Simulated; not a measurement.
Values are calculated unless marked as measured or tabulated.
Species: neutral livermorium. Configuration: [Rn] 5f14 6d10 7s2 7p3.5 7d0.5 (fractional occupations, a model configuration). Level of theory: Dirac Kohn-Sham, PBEsol, spin-unpolarised, spherical densities, point nucleus; open shells are shared between the two j in proportion to 2j + 1 (a radial shooting solver on a logarithmic mesh with Libxc functionals).

X-ray form factor f0, the Fourier transform of the density (f0(0) = 116):

sin(theta)/lambda (1/angstrom),f0 (electrons)
0.05,113.947
0.1,109.918
0.15,104.718
0.2,99.219
0.25,93.824
0.3,88.705
0.4,79.520
0.5,71.734
0.6,65.130
0.8,54.596
1,46.716
1.25,39.535
1.5,34.286
2,26.511

Cost: the run behind this took 0.3 s of wall time on one thread (processor not recorded).
